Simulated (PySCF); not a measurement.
## [Ce(CN)3]+: one run

[Ce(CN)3]+ (singlet). PySCF 2.14.0, RKS BLYP, Ce lcecp-2-SVP with ECP46, C def2-SVP, N def2-SVP; non-relativistic Hamiltonian with scalar-relativistic core potentials where named; density fitting; no spin-orbit coupling. Purpose: level BLYP.

```python
mol = gto.M(atom='''
Ce    -0.00000    -0.00000    -0.88351
C      2.08333     0.00002     0.02737
N      3.14615     0.00003     0.55445
C     -1.04168     1.80421     0.02737
N     -1.57310     2.72463     0.55445
C     -1.04165    -1.80423     0.02737
N     -1.57305    -2.72466     0.55445''',
    basis={'Ce': 'lcecp-2-SVP', 'C': 'def2-SVP', 'N': 'def2-SVP'},
    ecp={'Ce': 'lcecp-2-SVP'},
    charge=1, spin=0)
mf = dft.RKS(mol, xc='BLYP')
mf.grids.atom_grid = (75, 302)  # f atoms: unpruned, at least (60, 302)
mf = mf.density_fit()  # fitting sets: Ce AutoAux, C def2-universal-JKFIT, N def2-universal-JKFIT
mf.conv_tol = 1e-08; mf.max_cycle = 55
mf.kernel(dm0)  # dm0: converged density of the relaxed state
mf.nuc_grad_method().kernel()
```

Run from Python with OMP_NUM_THREADS=2; the lines above give its settings. Where DIIS fails, smearing, a level shift and second-order steps follow.
It took 6.2 s on 2 threads of Arm Neoverse V2, on a shared host, from an already converged density.

**Question.** What does the SCF print?

**Answer.** 
```
init E= -316.479875186469
cycle= 1 E= -316.479597228158  delta_E= 0.000278  |g|= 0.0657  |ddm|= 0.199
cycle= 2 E= -316.448421230221  delta_E= 0.0312  |g|= 0.338  |ddm|= 0.32
cycle= 3 E= -316.480737221944  delta_E= -0.0323  |g|= 0.0208  |ddm|= 0.266
cycle= 4 E= -316.480835116009  delta_E= -9.79e-05  |g|= 0.00661  |ddm|= 0.0255
...
cycle= 8 E= -316.48085323725  delta_E= -2.47e-08  |g|= 2.55e-05  |ddm|= 0.000243
cycle= 9 E= -316.480853237434  delta_E= -1.84e-10  |g|= 3.85e-06  |ddm|= 4.59e-05
Extra cycle  E= -316.480853237337  delta_E= 9.72e-11  |g|= 1.78e-05  |ddm|= 2.26e-05
converged SCF energy = -316.480853237337
```

The large-core potential holds the 4f shell empty.

**Question.** What are the Mulliken charges and spins?

**Answer.** 
```tsv
atom	charge (e)	spin (e)
Ce1	1.604	0.000
C2	-0.282	0.000
N3	0.081	0.000
C4	-0.282	0.000
N5	0.081	0.000
C6	-0.282	0.000
N7	0.081	0.000
```

**Question.** What forces act on the atoms (eV/Å)?

**Answer.** 
```
Ce   0.00  0.00 -0.36
C    0.20  0.00  0.10
N    0.04  0.00  0.01
C   -0.10  0.17  0.11
N   -0.02  0.03  0.01
C   -0.10 -0.17  0.11
N   -0.02 -0.03  0.01
```
Forces carry noise of the integration grid, about 0.01 to 0.03 eV/Å.

The geometry was relaxed with PBE (Ce lcecp-2-SVP with ECP46, C def2-SVP, N def2-SVP).
